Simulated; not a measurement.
Question: Name a neutral molecule of C, Cl, Ge and H with LUMO energy (B3LYP/def2-TZVPP) between -1.60 and -1.30 eV and LUMO energy (PBE/def2-TZVPP) between -2.05 and -1.75 eV (PBE0-D4/def2-TZVP geometry).

Answer: `CC(C)[CH2][Ge]([Cl])([Cl])[Cl]` (-1.31 eV, -2.00 eV); `C[C](C)(C)[Ge]([Cl])([Cl])[Cl]` (-1.33 eV, -2.02 eV). Other molecules can fit too; these were computed, each in one conformer that needn't be the lowest.

B3LYP here is the variant with VWN-RPA as its local correlation; programs differ in this.

Wall-clock times of runs on species here: PBE0-D4/def2-TZVP relaxation (2 runs), 12 to 36 s each. They ran on one NVIDIA H100 GPU, with 4 to 5 threads of AMD EPYC 7R13. Shared hosts and GPUs; development build.
